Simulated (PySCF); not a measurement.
Species: C4H10AsB.
InChI=1S/C4H10AsB/c6-5-4-2-1-3-4/h4-5H,1-3,6H2

Torsions of this conformer, `[BH2:1][AsH:2][CH:3]1[CH2:4][CH2:5][CH2:6]1`: B1–As2–C3–C4 -67°.

The closed-shell ground state was solved at several levels (PySCF, density fitting, gas phase). Geometry: GFN2-xTB, one conformer, isolated molecule. The calculation is non-relativistic and has no spin–orbit coupling, an omission that weighs most on arsenic.

| level | basis functions | total energy (Eh) | HOMO (eV) | LUMO (eV) | gap (eV) | dipole (D) |
| --- | --- | --- | --- | --- | --- | --- |
| B3LYP/pcJ-1 (pcSseg-1 on As) | 276 | -2418.9374 | -6.70 | -2.05 | 4.65 | 1.31 |
| PBE0/pcSseg-1 | 176 | -2418.3410 | -6.92 | -1.88 | 5.04 | 1.35 |

(1) Estimate the row for B3LYP/def2-SVPD, a basis of 218 functions; the other rows only guide the guess.

(2) Over all these levels, which gives the widest orbital gap and which the narrowest?

(3) How far do the dipole and the HOMO energy spread over the levels?

## Answers

(1) Total energy -2418.7536 Eh, HOMO -6.69 eV, LUMO -2.07 eV, gap 4.62 eV, dipole 1.35 D.

(2) PBE0/pcSseg-1 (global hybrid, 25 % exact exchange) has the widest, 5.04 eV, and B3LYP/def2-SVPD (global hybrid, 20 % exact exchange) the narrowest, 4.62 eV. Functional and basis both differ between the two, so the spread mixes both effects.

(3) The dipole runs from 1.31 to 1.35 D (mean 1.34 D) and the HOMO from -6.92 to -6.69 eV.

Cost: 3 timed runs behind this (inputs of 16 atoms) took 59 s to 2.4 min of wall time each, on one thread of Arm Neoverse N1. For example: PBE0/pcSseg-1 NMR shielding, 59 s; TDDFT B3LYP/def2-SVPD, 74 s. This isn't a like-for-like benchmark. The hosts were shared with other jobs.
